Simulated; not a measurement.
Task: The mean radii <r> (bohr) of the occupied orbitals of an atom or ion are listed with their occupations. All-electron calculation, Dirac Kohn-Sham, relativistic LDA (MacDonald-Vosko exchange, VWN5 correlation), spin-unpolarised, spherical densities, finite nucleus; Fermi nuclear charge, rms radius of each element as measured or else 0.836 A^(1/3) + 0.57 fm. Program: a radial shooting solver on a logarithmic mesh with Libxc functionals.

orbital  occ.      <r>
1s1/2       2  0.01351
2s1/2       2  0.05589
2p1/2       2  0.04517
2p3/2       4  0.05548
3s1/2       2   0.1454
3p1/2       2   0.1364
3p3/2       4   0.1550
3d3/2       4   0.1334
3d5/2       6   0.1389
4s1/2       2   0.3157
4p1/2       2   0.3136
4p3/2       4   0.3503
4d3/2       4   0.3462
4d5/2       6   0.3572
4f5/2       6   0.3450
4f7/2       8   0.3504
5s1/2       2   0.6554
5p1/2       2   0.6806
5p3/2       4   0.7602
5d3/2       4   0.8495
5d5/2       6   0.8780
6s1/2       2    1.458
6p1/2       2    1.639
6p3/2       4    1.901
7s1/2       2    4.164
5f5/2       5    1.517

Name the element and its charge.

Result: Z = 93, neptunium, charge 0: Np in [Rn] 5f(5/2: 5, 7/2: 0) 7s2. The 1s radius gives Z: for a bare nucleus <r> = (2 gamma + 1)/(2Z) with gamma = sqrt(1 - (Z/c)^2), 0.01327 bohr for Z = 93, and screening makes it slightly larger (0.01351 here). The occupations add up to 93, and the charge is Z minus that.

Run time: the calculation behind this needed 0.54 s of wall time on one thread (processor not recorded).
